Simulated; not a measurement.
Input (HF/def2-TZVP):

Input:
```yaml
crystal:
  periodic: [false, false, false]
  atoms:
    - {symbol: Hf, position_ang: [-0.00000000, -0.00000000, -0.17333918]}
    - {symbol: O, position_ang: [0.00000000, 0.00000000, 1.56005259]}
basis:
  gaussian:
    orbitals: def2-TZVP
hamiltonian:
  xc: {name: HF}
relax: {f_tol: 0.003, max_steps: 100}
```

End of the output:

```
reference -3329.33256983 eV, -122.3507152384 hartree; 10, 10 occupied and 61, 61 virtual orbitals, 605 factors
relax step   1: F+E_penalty+E_count = -3329.33256983 eV  Δ(F+E_penalty+E_count) = +0.000e0 eV  max|allowed force component| = 1.103e0 eV/Å  Δτ_max = 0.0000 Å  (33 SCF iters, accepted)
these checks for a lower state are left out or cut short: starts, cluster_reference, orbital_swaps, neighbouring_geometries, increment
integrals: 0.02 GiB planned
605 factors; integrals over basis functions are off by at most 3.2e-4 eV
mean field: 0.10 GiB planned
mean field evaluation 16: about -3329.3435 eV, gradient 7.8e-2 eV
mean field -3329.34357101 eV, -122.3511195246 hartree, gradient 1.4e-5 eV, S^2 0.000000; 0 other end points of the search recorded, 0 dependent functions left out
the calculation of the forces begins
reference -3329.34357101 eV, -122.3511195246 hartree; 10, 10 occupied and 61, 61 virtual orbitals, 605 factors
relax step   2: F+E_penalty+E_count = -3329.34357101 eV  Δ(F+E_penalty+E_count) = -1.100e-2 eV  max|allowed force component| = 1.925e-2 eV/Å  Δτ_max = 0.0100 Å  (31 SCF iters, accepted)
these checks for a lower state are left out or cut short: starts, cluster_reference, orbital_swaps, neighbouring_geometries, increment
integrals: 0.02 GiB planned
605 factors; integrals over basis functions are off by at most 3.2e-4 eV
mean field: 0.10 GiB planned
mean field -3329.34357417 eV, -122.3511196405 hartree, gradient 3.1e-5 eV, S^2 0.000000; 0 other end points of the search recorded, 0 dependent functions left out
the calculation of the forces begins
reference -3329.34357417 eV, -122.3511196405 hartree; 10, 10 occupied and 61, 61 virtual orbitals, 605 factors
relax step   3: F+E_penalty+E_count = -3329.34357417 eV  Δ(F+E_penalty+E_count) = -3.155e-6 eV  max|allowed force component| = 2.012e-4 eV/Å  Δτ_max = 0.0002 Å  (30 SCF iters, accepted)
integrals: 0.02 GiB planned
605 factors; integrals over basis functions are off by at most 3.2e-4 eV
mean field: 0.10 GiB planned
mean field evaluation 32: about -3308.1398 eV, gradient 1.1e2 eV
mean field -3329.34357417 eV, -122.3511196405 hartree, gradient 3.1e-5 eV, S^2 0.000000; 1 other end points of the search recorded, 0 dependent functions left out
the calculation of the forces begins
reference -3329.34357417 eV, -122.3511196405 hartree; 10, 10 occupied and 61, 61 virtual orbitals, 605 factors
Total energy: -3329.34357417 eV, -122.3511196405 hartree
Atom 0 at     0.000000    -0.000000    -0.163513 Å, force    -0.000000    -0.000000     0.000201 eV/Å
Atom 1 at    -0.000000     0.000000     1.550227 Å, force     0.000000     0.000000    -0.000201 eV/Å
Dipole moment:    -0.000000    -0.000000    -0.827231 e Å
```
